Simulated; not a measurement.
U III, 90 electrons, occupied as [Rn] 5f3 6d1 (not the ground configuration).

Method: scalar-relativistic Kohn-Sham, PBE, spin-polarised, spherical densities, point nucleus; open shells are filled with parallel spins first (spin-orbit coupling, left out, can overturn this in heavy ions); computed with a radial shooting solver on a logarithmic mesh with Libxc functionals.

Energy parts (hartree):
total: -27978.4365
kinetic: 32950.7956
electron-nucleus: -70825.9356
Hartree: 10368.3092
exchange-correlation: -471.6058

Orbitals (lengths in bohr, moments of r in powers of bohr):
orbital  occ.  eigenvalue (hartree)       <r^4>
1s down     1             -4267.475   1.951e-07
1s up       1             -4267.475   1.951e-07
2s up       1             -798.2871  0.00002674
2s down     1             -798.2864  0.00002674
2p up       3             -662.7922  0.00002441
2p down     3             -662.7917  0.00002441
3s up       1             -201.9113   0.0009438
3s down     1             -201.9017   0.0009437
3p up       3             -164.3200    0.001128
3p down     3             -164.3100    0.001128
3d up       5             -131.8317   0.0008713
3d down     5             -131.8237   0.0008712
4s up       1             -51.81129     0.01909
4s down     1             -51.80462     0.01909
4p up       3             -39.53856     0.02658
4p down     3             -39.53303     0.02658
4d up       5             -27.22650     0.03346
4d down     5             -27.22044     0.03344
4f up       7             -14.17789     0.03877
4f down     7             -14.16834     0.03869
5s up       1             -11.89309      0.3469
5s down     1             -11.85979      0.3449
5p up       3              -8.11084      0.5746
5p down     3              -8.06609      0.5704
5d up       5              -4.13935       1.193
5d down     5              -4.08184       1.183
6s up       1              -2.26863       8.307
6s down     1              -2.19772       8.375
6p up       3              -1.35944       19.62
6p down     3              -1.29402       20.12
5f up       3              -0.62758       14.17
5f down     0              -0.55943       15.30
6d up       1              -0.54078       115.0
6d down     0              -0.49009       123.8

The highest occupied level is 6d up at -14.715 eV. The configuration is held as typed, so some empty levels lie below it. Summed over all electrons, <r^2> = 61.67 bohr^2, which gives a Langevin (diamagnetic) susceptibility term of -48.8 x 10^-6 cm^3/mol. Spin moment in Bohr magnetons: 4. The density falls to 0.001 e/bohr^3 at r = 4.04 bohr.

Run on one thread of a shared host, so times are rough (Intel(R) Xeon(R) Platinum 8259CL CPU @ 2.50GHz): 0.56 s of CPU time, 0.56 s wall, 15 iterations on 2587 mesh points.
